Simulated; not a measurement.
Species: the caesium ion Cs3+. Configuration: [Kr] 4d10 5s2 5p3 6p1 (not the ground configuration).

Calculated with a radial shooting solver on a logarithmic mesh with Libxc functionals: scalar-relativistic Kohn-Sham, exchange-only PBE, spin-polarised, spherical densities, finite nucleus; open shells are filled with parallel spins first (spin-orbit coupling, left out, can overturn this in heavy ions); Fermi nuclear charge, rms radius 4.8041 fm.

Energy parts (hartree):
| part | energy |
|---|---|
| total | -7780.7245 |
| kinetic | 8200.1763 |
| electron-nucleus | -18767.0892 |
| Hartree | 2974.2379 |
| exchange | -188.0496 |

Orbitals (lengths in bohr, moments of r in powers of bohr; r(90%) holds 90 % of the orbital's charge):
| orbital | occ. | eigenvalue (hartree) | <1/r> | <r^4> | <r> | r(90%) |
|---|---|---|---|---|---|---|
| 1s up | 1 | -1316.861 | 59.39 | 2.246e-06 | 0.02611 | 0.0470 |
| 1s down | 1 | -1316.854 | 59.39 | 2.246e-06 | 0.02611 | 0.0470 |
| 2s up | 1 | -207.6484 | 13.64 | 0.0003777 | 0.1121 | 0.173 |
| 2s down | 1 | -207.6453 | 13.64 | 0.0003777 | 0.1121 | 0.173 |
| 2p up | 3 | -186.4187 | 13.00 | 0.0002743 | 0.09820 | 0.160 |
| 2p down | 3 | -186.4131 | 13.00 | 0.0002743 | 0.09820 | 0.160 |
| 3s up | 1 | -44.17126 | 4.917 | 0.01584 | 0.2991 | 0.439 |
| 3s down | 1 | -44.16537 | 4.917 | 0.01584 | 0.2990 | 0.439 |
| 3p up | 3 | -37.33898 | 4.668 | 0.01659 | 0.2970 | 0.445 |
| 3p down | 3 | -37.33225 | 4.668 | 0.01659 | 0.2970 | 0.445 |
| 3d up | 5 | -27.30694 | 4.423 | 0.01417 | 0.2735 | 0.429 |
| 3d down | 5 | -27.30052 | 4.423 | 0.01416 | 0.2735 | 0.429 |
| 4s up | 1 | -9.35630 | 2.019 | 0.4334 | 0.6944 | 0.999 |
| 4s down | 1 | -9.34175 | 2.019 | 0.4314 | 0.6941 | 0.998 |
| 4p up | 3 | -7.17027 | 1.856 | 0.5826 | 0.7390 | 1.08 |
| 4p down | 3 | -7.15462 | 1.858 | 0.5762 | 0.7380 | 1.08 |
| 4d up | 5 | -3.98823 | 1.586 | 1.090 | 0.8350 | 1.26 |
| 4d down | 5 | -3.96475 | 1.594 | 1.048 | 0.8297 | 1.25 |
| 5s up | 1 | -2.16969 | 0.7950 | 13.36 | 1.652 | 2.35 |
| 5s down | 1 | -2.03833 | 0.8040 | 13.32 | 1.644 | 2.36 |
| 5p up | 3 | -1.62465 | 0.6930 | 22.77 | 1.875 | 2.69 |
| 5p down | 0 | -1.48778 | 0.6929 | 23.63 | 1.884 | 2.73 |
| 5d up | 0 | -0.91521 | 0.5154 | 76.45 | 2.499 | 3.67 |
| 5d down | 0 | -0.79479 | 0.4988 | 84.60 | 2.563 | 3.76 |
| 6s up | 0 | -0.79228 | 0.3646 | 269.9 | 3.550 | 4.98 |
| 6p up | 1 | -0.63687 | 0.3171 | 469.0 | 4.074 | 5.72 |

The highest occupied level is 6p up at -17.330 eV. The configuration is held as typed, so some empty levels lie below it. The electron density at the nucleus is 3.065e+05 e/bohr^3 (large components only). The spin density at the nucleus is -4.607 e/bohr^3 (1s -0.889, 2s 0.236, 3s 0.147, 4s 0.380, 5s -4.483). Spin moment in Bohr magnetons: 4. Summed over all electrons, <r^2> = 51.03 bohr^2, which gives a Langevin (diamagnetic) susceptibility term of -40.4 x 10^-6 cm^3/mol. The density falls to 0.001 e/bohr^3 at r = 4.71 bohr.

Run time: the run behind this took 0.3 s of wall time on one thread of Arm Neoverse N1. The host was shared with other jobs.
